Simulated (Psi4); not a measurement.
Psi4 was given this input:
```
memory 2 GB

molecule {
0 2
B    -0.01065557    0.71135712   -0.06266828
Cl    1.48570467   -0.08446017   -0.01439496
Cl   -1.48257068   -0.12476251    0.03282680
}

set {
  basis 6-31g*
  reference uhf
}

energy('ccsd(t)')
print_variables()
```

**Question.** What nuclear repulsion energy does CCSD(T)/6-31G* (Psi4 1.11) give?

**Answer.** 104.5689 Eh

**Question.** Give the number of basis functions at the level CCSD(T)/6-31G*.

**Answer.** 53

**Question.** What is the computed MP2 correlation energy (CCSD(T)/6-31G*)?

**Answer.** -0.3427 Eh

**Question.** Give the coupled-cluster correlation energy (without the perturbative part) at the level CCSD(T)/6-31G*.

**Answer.** -0.3694 Eh

**Question.** What total energy does CCSD(T)/6-31G* give?

**Answer.** -944.0445 Eh

These values belong to the state on which the SCF converged, which isn't shown to be the lowest.

**Question.** Roughly what does it cost on one core?

**Answer.** roughly 17 core-seconds.
